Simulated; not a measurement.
Species: Fm88+. Configuration: [Ne] 3s2 (the NIST ground configuration). Calculated with a radial shooting solver on a logarithmic mesh with Libxc functionals: Dirac Kohn-Sham, BLYP, spin-unpolarised, spherical densities, point nucleus.

Normalised radial functions P(r) = r R(r) (large component), r in bohr:

```
   r/bohr * 1s1/2, o 3s1/2, + 3p1/2 (the largest magnitude, 7.32, reaches the edge; | marks zero, & curves that meet)
0.0005558                             + o      *
0.0006898                             + o       *
0.0008561                             |+ o        *
 0.001063                             |+ o         *
 0.001308                             |+ o           *
 0.001624                             |+  o            *
 0.002015                             |+  o              *
 0.002481                             |+  o                *
 0.003079                             | +  o                 *
 0.003821                             | +  o                  *
 0.004743                             |  + o                    *
 0.005839                             |  + o                     *
 0.007247                             |   &                      *
 0.008995                             |  o +                    *
  0.01116                             |o    +                  *
  0.01374                             o     +               *
  0.01706                          o  |      +          *
  0.02117                        o    |      +      *
  0.02628                      o      |      +  *
  0.03235                      o      |     &
  0.04015                       o     |  &
  0.04983                          o +| *
  0.06135                        +    |&
  0.07614                    +        *     o
   0.0945                 +           *          o
   0.1173                 +           *           o
   0.1444                    +        *         o
   0.1792                       +     *      o
   0.2224                          +  *  o
   0.2761                            +*o
   0.3399                             &
   0.4218                             &
```

1s1/2: eigenvalue -152059 eV, 0 radial nodes, <r> = 0.0120 bohr, 90 % of the charge inside 0.0224 bohr. 3s1/2: eigenvalue -14833.0 eV, 2 radial nodes at r = 0.0133, 0.0586 bohr, <r> = 0.120 bohr, 90 % of the charge inside 0.177 bohr. 3p1/2 (empty): eigenvalue -14558.8 eV, 1 radial node at r = 0.0483 bohr, <r> = 0.112 bohr, 90 % of the charge inside 0.169 bohr.

Cost: the run behind this took 0.06 s of wall time on one thread (processor not recorded).
